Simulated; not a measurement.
CH3FSeZn, SMILES `[F][Zn][CH2][SeH]`, 7 atoms. Charge 0, multiplicity 1. For Zn the d shell is correlated and the shells below it are frozen. Correlated methods include outer-core shells of Se, which these sets cover unevenly. Scalar relativity is left out up to krypton. All runs use 4 threads of a server CPU on a shared host. Correlated methods freeze the cores.

Task: How many basis functions does each run have, and how long does it take? RKS PBE0-D4/def2-SVP energy; RKS PBE0-D4/def2-QZVPP energy; direct RPA on PBE orbitals with 3s3p of Cu, Zn/def2-TZVPP energy; RKS ωB97M-V/def2-QZVPP energy; RKS CAM-B3LYP-D4/def2-TZVPP energy; RHF-CCSD(T) with 3s3p of Cu, Zn/def2-SVP energy; RKS PBE-D4/def2-TZVPP energy and forces; RKS PBE0-D4/def2-TZVP relaxation (7 steps); RKS ωB97M-V/def2-SVP energy; RKS PBE-QIDH (frozen core with 3s3p of Cu, Zn)/def2-TZVPP energy; RHF-MP2 with 3s3p of Cu, Zn/def2-QZVPP energy; RKS r2SCANh-D4/def2-TZVPP energy. (Estimate.)

Result: the program gave: Other jobs shared the machine, so times are rough.

```csv
level,job,functions,wall time,peak host memory (GiB)
RKS PBE0-D4/def2-SVP,energy,106,1.6 s,0.25
RKS PBE-D4/def2-TZVPP,energy and forces,216,2.9 s,0.29
RKS CAM-B3LYP-D4/def2-TZVPP,energy,216,4.5 s,0.77
RKS r2SCANh-D4/def2-TZVPP,energy,216,4.6 s,0.73
RKS ωB97M-V/def2-SVP,energy,106,5.5 s,0.36
"direct RPA on PBE orbitals with 3s3p of Cu, Zn/def2-TZVPP",energy,216,5.5 s,0.48
"RKS PBE-QIDH (frozen core with 3s3p of Cu, Zn)/def2-TZVPP",energy,216,6.5 s,0.59
"RHF-CCSD(T) with 3s3p of Cu, Zn/def2-SVP",energy,106,8 s,0.47
RKS PBE0-D4/def2-QZVPP,energy,393,9.5 s,1.6
"RHF-MP2 with 3s3p of Cu, Zn/def2-QZVPP",energy,393,19 s,1.9
RKS ωB97M-V/def2-QZVPP,energy,393,22 s,1.8
RKS PBE0-D4/def2-TZVP,relaxation (7 steps),176,33 s,0.54
```
